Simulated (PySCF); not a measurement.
# [AtS3]-: from structure and modes to constants

Method: PBE0/[At def2-SVPD with ECP60, S def2-SVPD], scalar-relativistic core potentials, density fitting, no spin–orbit coupling, PySCF.

The singlet minimum has C3v symmetry. Masses (u): At 209.98713, S 31.97207.

```xyz
4
charge -1 multiplicity 1, angstrom
At    0.0000    0.0000   -0.2508
S     2.3035    0.0000    0.5496
S    -1.1518    1.9949    0.5496
S    -1.1518   -1.9949    0.5496
```

Harmonic wavenumbers (cm⁻¹): 112.0 (e, ×2), 127.4 (a1, ×1), 345.1 (e, ×2), 353.7 (a1, ×1).

Question: What is the harmonic zero-point energy?

Answer: Half the sum of all 6 wavenumbers, 1395/2 = 698 cm⁻¹, which is 8.3 kJ/mol (1 cm⁻¹ = 0.0119627 kJ/mol).

Question: Give the standard entropy (298.15 K, 1 bar) by its translational, rotational, vibrational and spin parts, and Cp.

Answer: Sackur–Tetrode with M = 305.90 u gives 180.2; rotation with symmetry number 3 gives 112.6; vibration 54.3; spin R ln 1 = 0.0. The total is 347.2 J/(mol K), and Cp = 4 R + 44.1 = 77.4 J/(mol K).

Only a few start shapes were tried, so a lower isomer may exist. The lowest empty level of this anion is unbound, so it and the gap depend on the basis. Spin–orbit coupling, left out here, can matter for elements this heavy.

Run time: the PySCF run behind this (4 atoms in its input) took 38 s on 2 threads of Arm Neoverse V2. The host was shared, so the time is rough.
